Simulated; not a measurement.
At+, configuration [Xe] 4f14 5d10 6s1.5 6p4 7p0.5 (fractional occupations, a model configuration).

Method: Dirac Kohn-Sham, PBE, spin-unpolarised, spherical densities, finite nucleus; open shells fill j = l - 1/2 first; Fermi nuclear charge, rms radius 5.5391 fm; computed with a radial shooting solver on a logarithmic mesh with Libxc functionals.

Energy parts (hartree):
part                       energy
total                 -22918.7674
kinetic                27019.8833
electron-nucleus      -58245.6595
Hartree                 8722.1811
exchange-correlation    -415.1723

Orbitals (lengths in bohr, moments of r in powers of bohr; <r^-3> diverges for s and p1/2; r(90%) holds 90 % of the orbital's charge):
orbital,occ.,eigenvalue (hartree),<r^4>,r(90%),<r>,<r^-3>,small-component weight
1s1/2,2,-3516.289,2.957e-07,0.0281,0.01529,-,1.06e-01
2s1/2,2,-637.2680,0.00004170,0.100,0.06359,-,2.46e-02
2p1/2,2,-613.1856,0.00002434,0.0872,0.05196,-,2.48e-02
2p3/2,4,-517.6484,0.00004102,0.0995,0.06126,26570,2.15e-02
3s1/2,2,-155.7904,0.001496,0.244,0.1653,-,8.34e-03
3p1/2,2,-144.8058,0.001286,0.235,0.1559,-,8.30e-03
3p3/2,4,-123.2694,0.001886,0.259,0.1728,6370,7.36e-03
3d3/2,4,-105.2660,0.001222,0.233,0.1498,1123,7.25e-03
3d5/2,6,-100.7367,0.001368,0.239,0.1548,901.5,7.00e-03
4s1/2,2,-37.01669,0.03197,0.521,0.3632,-,2.92e-03
4p1/2,2,-32.18213,0.03331,0.527,0.3632,-,2.82e-03
4p3/2,4,-26.80404,0.04773,0.576,0.3983,1601,2.46e-03
4d3/2,4,-18.93851,0.05336,0.595,0.4000,258.9,2.26e-03
4d5/2,6,-17.93543,0.05924,0.610,0.4110,202.8,2.17e-03
4f5/2,6,-7.68696,0.07885,0.653,0.4149,46.53,1.81e-03
4f7/2,8,-7.44829,0.08329,0.662,0.4208,43.94,1.78e-03
5s1/2,2,-7.25445,0.6933,1.12,0.7896,-,8.35e-04
5p1/2,2,-5.52545,0.8961,1.20,0.8347,-,7.46e-04
5p3/2,4,-4.42993,1.329,1.32,0.9201,322.6,6.30e-04
5d3/2,4,-1.96492,3.077,1.63,1.099,38.17,4.43e-04
5d5/2,6,-1.82036,3.524,1.69,1.135,29.28,4.18e-04
6s1/2,1.5,-1.10415,24.52,2.74,1.906,-,1.59e-04
6p1/2,2,-0.69928,48.34,3.25,2.227,-,1.15e-04
6p3/2,2,-0.56867,77.55,3.66,2.504,37.24,9.03e-05
7s1/2,0,-0.23928,1102,7.13,4.953,-,2.52e-05
6d3/2,0,-0.18298,833.4,6.70,4.350,1.747,2.85e-05
6d5/2,0,-0.17645,949.1,6.92,4.507,1.328,2.66e-05
7p1/2,0.5,-0.16547,2585,8.83,6.145,-,1.63e-05
7p3/2,0,-0.14932,3568,9.55,6.693,4.848,1.41e-05

The highest occupied level is 7p1/2 at -4.503 eV. The configuration is held as typed, so some empty levels lie below it. The electron density at the nucleus is 3.503e+06 e/bohr^3. Summed over all electrons, <r^2> = 80.50 bohr^2, which gives a Langevin (diamagnetic) susceptibility term of -63.8 x 10^-6 cm^3/mol.

Time and hardware: the calculation behind this took 0.26 s of wall time on one thread (processor not recorded).
